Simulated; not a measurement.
All-electron atom: Mc in [Rn] 5f14 6d9 7s2 7p3 7d1 (a chosen configuration; the ground configuration is not known). Method: scalar-relativistic Kohn-Sham, r2SCAN, spin-polarised, spherical densities, finite nucleus; open shells are filled with parallel spins first (spin-orbit coupling, left out, can overturn this in heavy ions); meta-GGA in the generalised Kohn-Sham scheme; Fermi nuclear charge, rms radius 6.1 fm (estimated from 0.836 A^(1/3) + 0.57 fm); computed with a radial shooting solver on a logarithmic mesh with Libxc functionals.

Unscreened Slater integrals over Kohn-Sham orbitals (hartree). They are taken over the spin-up orbitals.

F0(7d,7d): 0.11226
F2(7d,7d): 0.054311
F4(7d,7d): 0.034380
F0(7d,7p): 0.14917
F2(7d,7p): 0.042809
G1(7d,7p): 0.030822
G3(7d,7p): 0.019194
F0(7d,7s): 0.15245
G2(7d,7s): 0.0059497
F0(7d,6d): 0.15429
F2(7d,6d): 0.017331
F4(7d,6d): 0.0058318
G0(7d,6d): 0.0025820
G2(7d,6d): 0.0033241
G4(7d,6d): 0.0027614
F0(7p,7p): 0.31372
F2(7p,7p): 0.17167
F0(7p,7s): 0.35876
G1(7p,7s): 0.17987
F0(7p,6d): 0.38138
F2(7p,6d): 0.13315
G1(7p,6d): 0.056574
G3(7p,6d): 0.046481
F0(7s,7s): 0.44699
F0(7s,6d): 0.50544
G2(7s,6d): 0.16586
F0(6d,6d): 0.62373
F2(6d,6d): 0.33462
F4(6d,6d): 0.22639

Derived for the open shells (J is the average intra-shell exchange parameter used in DFT+U). 6d: Racah B = F2/49 - 5 F4/441 = 0.004262 hartree, C = 35 F4/441 = 0.01797 hartree, C/B = 4.22, F4/F2 = 0.677, J = (F2 + F4)/14 = 0.04007 hartree. 7p: J = F2/5 = 0.03433 hartree. 7d: Racah B = F2/49 - 5 F4/441 = 0.0007186 hartree, C = 35 F4/441 = 0.002729 hartree, C/B = 3.80, F4/F2 = 0.633, J = (F2 + F4)/14 = 0.006335 hartree.

The run behind this took 0.34 s of wall time on one thread (processor not recorded).
